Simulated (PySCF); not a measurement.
F$_{4}$Ti, triplet, geometry from GFN2-xTB (such geometries of metal compounds can be far from the true shape) (the triplet is an excited state; the ground state of this d$^{0}$ Ti(IV) compound is a closed-shell singlet); PySCF with B3LYP/6-31G, IEF-PCM(2-propanol).

PySCF was given this input:
```python
from pyscf import gto, scf, dft, solvent

mol = gto.Mole()
mol.atom = '''
    Ti   -0.00000000    0.00000000    0.00000000
    F     1.26888633    0.24987301   -1.21884576
    F     1.12655874   -0.58169741    1.24522590
    F    -1.25955692   -0.37453537   -1.19638357
    F    -1.13588815    0.70635977    1.17000342
'''
mol.basis = '6-31g'
mol.spin = 2
mol.verbose = 4
mol.build()

mf = dft.UKS(mol)
mf.xc = 'b3lyp'
mf = mf.PCM()
mf.with_solvent.method = 'IEF-PCM'
mf.with_solvent.eps = 19.264
mf.kernel()
```

Predict the main parts of the log of this PySCF run.


```
PySCF version 2.14.0

[INPUT] verbose = 4
[INPUT] num. atoms = 5
[INPUT] num. electrons = 58
[INPUT] charge = 0
[INPUT] spin (= nelec alpha-beta = 2S) = 2
[INPUT] symmetry False subgroup None
[INPUT] Mole.unit = angstrom
[INPUT] Symbol           X                Y                Z      unit          X                Y                Z       unit  Magmom
[INPUT]  1 Ti     0.000000000000   0.000000000000   0.000000000000 AA    0.000000000000   0.000000000000   0.000000000000 Bohr   0.0
[INPUT]  2 F      1.268886330000   0.249873010000  -1.218845760000 AA    2.397847646904   0.472191554821  -2.303284674487 Bohr   0.0
[INPUT]  3 F      1.126558740000  -0.581697410000   1.245225900000 AA    2.128887481835  -1.099248792269   2.353135914215 Bohr   0.0
[INPUT]  4 F     -1.259556920000  -0.374535370000  -1.196383570000 AA   -2.380217617101  -0.707769273263  -2.260837287229 Bohr   0.0
[INPUT]  5 F     -1.135888150000   0.706359770000   1.170003420000 AA   -2.146517511639   1.334826510711   2.210986028604 Bohr   0.0

nuclear repulsion = 326.732369431479
number of shells = 31
number of NR pGTOs = 178
number of NR cGTOs = 63
basis = 6-31g
ecp = {}

******** <class 'pyscf.solvent._attach_solvent.PCMUKS'> ********
method = PCMUKS
initial guess = minao
damping factor = 0
level_shift factor = 0
DIIS = <class 'pyscf.scf.diis.CDIIS'>
diis_start_cycle = 1
diis_space = 8
diis_damp = 0
SCF conv_tol = 1e-09
SCF conv_tol_grad = None
SCF max_cycles = 50
direct_scf = True
direct_scf_tol = 1e-13
number electrons alpha = 30  beta = 28
XC library pyscf.dft.libxc version 7.1.2
    S. Lehtola, C. Steigemann, M. J. T. Oliveira, and M. A. L. Marques,  SoftwareX 7, 1–5 (2018)
XC functionals = b3lyp
    P. J. Stephens, F. J. Devlin, C. F. Chabalowski, and M. J. Frisch,  J. Phys. Chem. 98, 11623 (1994)
radial grids:
    Treutler-Ahlrichs [JCP 102, 346 (1995); DOI:10.1063/1.469408] (M4) radial grids

becke partition: Becke, JCP 88, 2547 (1988); DOI:10.1063/1.454033
pruning grids: <function nwchem_prune>
grids dens level: 3
symmetrized grids: False
atomic radii adjust function: <function treutler_atomic_radii_adjust>
small_rho_cutoff = 0
******** <class 'pyscf.solvent.pcm.PCM'> (In testing) ********

WARN: PCM is an experimental feature. It is still in testing.
Features and APIs may be changed in the future.

lebedev_order = 29 (302 grids per sphere)
eps = 19.264
frozen = False
Set gradient conv threshold to 3.16228e-05
tot grids = 77952
PCM E_diel = -0.00175789055614006
Solvent Energy = -0.00175789055614006
init E= -1248.73608740443

PCM E_diel = -0.0136064681862286
Solvent Energy = -0.0136064681862286
cycle= 1 E= -1248.58781950489  delta_E= 0.148  |g|= 0.717  |ddm|= 1.63
PCM E_diel = -0.0159906448297266
Solvent Energy = -0.0159906448297266
cycle= 2 E= -1245.74398364226  delta_E= 2.84  |g|= 3.09  |ddm|= 1.76

PCM E_diel = -0.00497747800839049
Solvent Energy = -0.00497747800839049
cycle= 3 E= -1248.78026070751  delta_E= -3.04  |g|= 0.298  |ddm|= 1.25

PCM E_diel = -0.00581010682337292
Solvent Energy = -0.00581010682337292
cycle= 4 E= -1248.80440635804  delta_E= -0.0241  |g|= 0.0869  |ddm|= 0.178

PCM E_diel = -0.00697296342830824
Solvent Energy = -0.00697296342830824
cycle= 5 E= -1248.80878869873  delta_E= -0.00438  |g|= 0.0213  |ddm|= 0.072

PCM E_diel = -0.0070649311037165
Solvent Energy = -0.0070649311037165
cycle= 6 E= -1248.80865130831  delta_E= 0.000137  |g|= 0.0296  |ddm|= 0.0422

PCM E_diel = -0.00708935508232149
Solvent Energy = -0.00708935508232149
cycle= 7 E= -1248.80899562393  delta_E= -0.000344  |g|= 0.00184  |ddm|= 0.0269

PCM E_diel = -0.00707533015395571
Solvent Energy = -0.00707533015395571
cycle= 8 E= -1248.80899685858  delta_E= -1.23e-06  |g|= 0.00137  |ddm|= 0.00241

PCM E_diel = -0.00707430165718767
Solvent Energy = -0.00707430165718767
cycle= 9 E= -1248.80899754325  delta_E= -6.85e-07  |g|= 0.000121  |ddm|= 0.000925

PCM E_diel = -0.00707577005686249
Solvent Energy = -0.00707577005686249
cycle= 10 E= -1248.80899755051  delta_E= -7.26e-09  |g|= 4.27e-05  |ddm|= 0.000137

PCM E_diel = -0.0070757248531848
Solvent Energy = -0.0070757248531848
cycle= 11 E= -1248.80899755058  delta_E= -6.71e-11  |g|= 4.52e-05  |ddm|= 6.3e-05

PCM E_diel = -0.00707560148711957
Solvent Energy = -0.00707560148711957
cycle= 12 E= -1248.80899755151  delta_E= -9.32e-10  |g|= 1.37e-05  |ddm|= 4.6e-05

PCM E_diel = -0.00707559641682486
Solvent Energy = -0.00707559641682486
Extra cycle  E= -1248.80899755074  delta_E= 7.7e-10  |g|= 4.88e-05  |ddm|= 4.97e-05
converged SCF energy = -1248.80899755074  <S^2> = 2.0070494  2S+1 = 3.004696
```
